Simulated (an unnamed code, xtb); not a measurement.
## Isomers of C3H3F2NO in order of energy

6 gas-phase structures of C3H3F2NO, from a drawn sample of its isomers (lower ones may exist). Each was relaxed with GFN2-xTB; where two conformers were screened, the lower at r2SCAN-D4/def2-SVP//GFN2-xTB is listed:

A. `N#C[C@H](F)OCF`, a singlet
B. `NC(=O)/C(F)=C/F`, a singlet
C. `FC(F)OC1=NC1`, a singlet
D. `N#CCOC(F)F`, a singlet
E. `O=C/N=C/C(F)F`, a singlet
F. `COC(F)(F)C#N`, a singlet

Q: Estimate their order in r2SCAN-D4/def2-SVP//GFN2-xTB energy at these geometries, lowest first.

A: Calculated order at r2SCAN-D4/def2-SVP//GFN2-xTB: B (0.000), D (0.552), F (0.679), E (0.714), A (1.005), C (1.844) eV. Less than 1 kcal/mol parts F and E, so the order within that pair means little.

Energies above the lowest of each column, in eV; the last columns are at r2SCAN-D4/def2-SVP geometries and were run for some of them only (a dash: not run or not comparable):

| structure | GFN2-xTB | HF/STO-3G | r2SCAN-D4/def2-SVP//GFN2-xTB | r2SCAN-D4/def2-SVP | CCSD(T)/def2-SVP + ΔMP2/def2-TZVPP |
| --- | --- | --- | --- | --- | --- |
| B | 0.000 | 1.292 | 0.000 | 0.000 | 0.000 |
| D | 0.389 | 0.000 | 0.552 | 0.525 | 0.031 |
| F | 0.554 | 0.039 | 0.679 | 0.664 | – |
| E | 0.393 | 1.777 | 0.714 | 0.621 | 0.355 |
| A | 0.635 | 0.299 | 1.005 | – | – |
| C | 1.067 | 1.914 | 1.844 | – | – |

CCSD(T)/def2-SVP + ΔMP2/def2-TZVPP has B and D within 1 kcal/mol of each other at the bottom, and every level picks one of them. Flexible structures stand in one conformer each, not always the lowest. Frequencies (GFN2-xTB) were run for B, D, E alone. ΔMP2 is the change of the MP2 energy from the smaller to the larger basis.

Over these structures GFN2-xTB departs from r2SCAN-D4/def2-SVP//GFN2-xTB by 0.196 eV on average once a common shift is removed. The r2SCAN-D4/def2-SVP//GFN2-xTB energy: about 1.8 s on a shared host (unnamed code, xtb 6.7.1).

Hardware used for the timed runs behind this: 2 threads of Intel Xeon at 2.7 GHz. The machines were shared, and the unnamed code was a development build.
